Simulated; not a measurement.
`CN[SiH](C)N` + NH₃ → `CN[SiH](N)N` + CH₄  (ligand exchange at the Si–C bond)

Program: an electronic-structure code. Geometries: PBE0-D4/def2-TZVP. ΔE: electronic, gas phase. CCSD(T)/CBS is the MP2 limit (def2-TZVPP, def2-QZVPP) plus CCSD(T) − MP2 in def2-TZVPP, frozen cores. This one scheme is used for every species. Functionals use def2-TZVPP. B3LYP here is the variant with VWN-RPA as its local correlation; programs differ in this. Each species was taken in one conformer, which may not be the lowest.

`CN[SiH](C)N`:

Z-matrix (Å, degrees):
```
C
N 1 1.445
H 1 1.092 2 109.2
H 1 1.098 2 113.4 3 120.0
H 1 1.095 2 111.5 3 -118.0
Si 2 1.712 1 125.2 3 -24.5
H 2 1.006 1 114.4 3 173.6
N 6 1.718 2 107.8 1 57.2
C 6 1.869 2 116.5 1 -60.8
H 6 1.495 2 102.9 1 -179.6
H 8 1.006 6 120.8 2 -154.4
H 8 1.007 6 120.9 2 56.8
H 9 1.093 6 111.2 2 59.1
H 9 1.094 6 111.5 2 179.6
H 9 1.093 6 110.4 2 -60.8
```

NH₃:

```xyz
4

N     0.185    0.159    0.141
H    -0.072   -0.671    0.661
H    -0.671    0.663   -0.056
H     0.558   -0.150   -0.747
```

`CN[SiH](N)N`:

Cartesian coordinates in Å:
```
C -0.136 -0.731 1.920
N 0.540 -0.596 0.650
Si 0.230 0.577 -0.552
N -1.478 0.720 -0.620
N 1.172 0.043 -1.885
H -0.308 -1.782 2.175
H -1.111 -0.243 1.860
H 0.413 -0.270 2.751
H 1.458 -1.013 0.631
H 0.680 1.984 -0.340
H -1.901 1.568 -0.958
H -2.073 -0.079 -0.771
H 1.458 0.702 -2.590
H 1.055 -0.880 -2.270
```

CH₄:

Z-matrix (Å, degrees):
```
C
H 1 1.090
H 1 1.090 2 109.5
H 1 1.090 2 109.5 3 -120.0
H 1 1.090 2 109.5 3 120.0
```

```tsv
level	ΔE (kJ/mol)	difference from CCSD(T)/CBS
PBE-D4	-64.7	4.7
r2SCAN-D4	-70.7	-1.3
PBE0-D4	-66.6	2.8
B3LYP-D4	-71.7	-2.3
ωB97X-V	-69.6	-0.2
ωB97M-V	-70.1	-0.7
B2PLYP	-73.3	-3.9
PBE	-65.6	3.8
r2SCAN	-71.1	-1.7
PBE0	-67.5	1.9
B3LYP	-73.0	-3.6
HF/def2-TZVPP	-78.2	-8.8
MP2/def2-TZVPP	-71.7	-2.3
SCS-MP2/def2-TZVPP	-72.7	-3.3
CCSD/def2-TZVPP	-70.8	-1.4
CCSD(T)/def2-TZVPP	-70.0	-0.6
HF/def2-QZVPP	-78.3	-8.9
MP2/def2-QZVPP	-71.5	-2.1
SCS-MP2/def2-QZVPP	-72.4	-3.0
HF/CBS(def2)	-78.3	-8.9
MP2/CBS(def2)	-71.2	-1.8
CCSD/CBS(def2)	-70.2	-0.8
CCSD(T)/CBS	-69.4	0
```

Largest T1 diagnostic among the species: 0.010.

In def2-TZVPP, CCSD(T) changes the Hartree–Fock value by +8.2 kJ/mol (the triples alone add +0.8 kJ/mol) and MP2 changes it by +6.4 kJ/mol.

CCSD(T)/CBS has its own doubt, a few kJ/mol and more with outer-core shells, so smaller differences from it don't rank the levels.

Wall-clock times of runs on species here (4 to 15 atoms): B97M-V/def2-TZVPP single point (2 runs), 1 to 1.2 s each on 2 threads; PBE-D4/def2-TZVPP single point (4 runs), 0.3 to 3 s each on 2 to 4 threads; r2SCAN-D4/def2-TZVPP single point (4 runs), 0.6 to 5.5 s each on 2 to 4 threads; CCSD(T)/def2-QZVPP single point (2 runs), 4.8 to 10 s each on 2 threads; PBE0-D4/def2-TZVP relaxation (4 runs), 0.85 to 35 s each on 2 to 4 threads; CCSD(T)/def2-TZVPP single point (4 runs), 0.55 s to 14 min each on 2 to 4 threads. They ran on various AMD EPYC and Arm Neoverse processors (where recorded). Some hosts were shared with other jobs. The program was a development build.
